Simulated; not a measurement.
Consider the cleavage of the B–B bond: `ClBB[SeH]` + `OCC(F)(F)F` → `FC(F)(F)COBCl` + `B[SeH]`.

Computed with an electronic-structure code on PBE0-D4/def2-TZVP structures; ΔE is electronic, products minus reactants. CBS: MP2 limit from def2 TZ/QZ plus the TZ coupled-cluster correction, frozen cores. Functionals use def2-TZVPP. For Se outer-core shells are correlated without core-valence functions, which leaves a few kJ/mol of doubt a bond. Scalar relativity is left out up to krypton. Each species was taken in one conformer, which may not be the lowest.

(1) Is it downhill or uphill in electronic energy at CCSD(T)/CBS, and by how much? (Best estimate.)

(2) What do these levels give: r2SCANh, RPA@PBE/def2-TZVPP, HF/def2-SVP, HF/def2-TZVPP, MP2/def2-TZVPP, CCSD/CBS(def2)? (An estimate is asked.)

Largest T1 diagnostic among the species: 0.014.

Answers

(1) Computed: Downhill: ΔE = -144.2 kJ/mol.

(2) The calculation gave: r2SCANh -144.2, RPA@PBE/def2-TZVPP -147.6, HF/def2-SVP -166.3, HF/def2-TZVPP -156.3, MP2/def2-TZVPP -151.2, CCSD/CBS(def2) -144.4 kJ/mol.

In def2-TZVPP, CCSD(T) changes the Hartree–Fock value by +8.9 kJ/mol (the triples alone add +0.1 kJ/mol) and MP2 changes it by +5.2 kJ/mol. From BLYP to BHLYP (50 % exact exchange), in def2-TZVPP and without D4, ΔE moves by −6.9 kJ/mol.

Wall-clock times of runs on species here: CCSD(T)/def2-TZVPP single point (4 runs), 9.5 s to 2.6 min each. They ran on 2 to 4 threads of AMD EPYC 9R45 or Arm Neoverse V2 (where recorded), plus one NVIDIA H100 GPU for one of the runs. Some shared hosts and GPUs; development build.
